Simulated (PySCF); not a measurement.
PySCF job for B(Cl)3(NH3) (BCl3H3N), SMILES ClB(Cl)Cl.N (of its parts, which are bonded in the computed structure), neutral, multiplicity 1, PBE0/pcSseg-1. Geometry: PBE0-D3(BJ)/def2-SVP. The structure was generated by enumeration; whether it is a known compound was not checked.

```python
import numpy as np
from pyscf import gto, scf, dft
from pyscf.prop.nmr import rks as nmr

mol = gto.M(
    atom='''
    B    -0.00000000   -0.00000000   -0.09852305
    Cl   -1.53133212   -0.88411501    0.36704611
    Cl   -0.00000001    1.76823002    0.36704611
    Cl    1.53133212   -0.88411501    0.36704612
    N     0.00000001   -0.00000000   -1.71785054
    H     0.83289444    0.48087182   -2.06726096
    H    -0.83289443    0.48087182   -2.06726096
    H     0.00000001   -0.96174366   -2.06726096
    ''',
    basis='pcSseg-1',
    charge=0,
    spin=0,
    max_memory=1600,
    verbose=3,
)
mf = dft.RKS(mol, xc='pbe0')
mf.grids.level = 3
mf.conv_tol = 1e-10
mf.max_cycle = 100
mf.kernel()
n = nmr.NMR(mf)
n.verbose = 2
n.max_cycle_cphf = 60
sigma = n.kernel()
print('atom   isotropic/ppm   span/ppm')
for i, s in enumerate(sigma):
    w = np.linalg.eigvalsh((s + s.T) / 2)
    print(f'{mol.atom_symbol(i):2s}{i + 1:3d} {w.mean():14.3f} {w[2] - w[0]:11.3f}')
```

Program output:

```
converged SCF energy = -1461.54981612473
atom   isotropic/ppm   span/ppm
B   1         96.135      24.401
Cl  2        838.601     232.667
Cl  3        838.599     232.680
Cl  4        838.601     232.667
N   5        179.204      44.559
H   6         28.177      12.507
H   7         28.177      12.507
H   8         28.177      12.507
```

The calculation finished and met its thresholds.
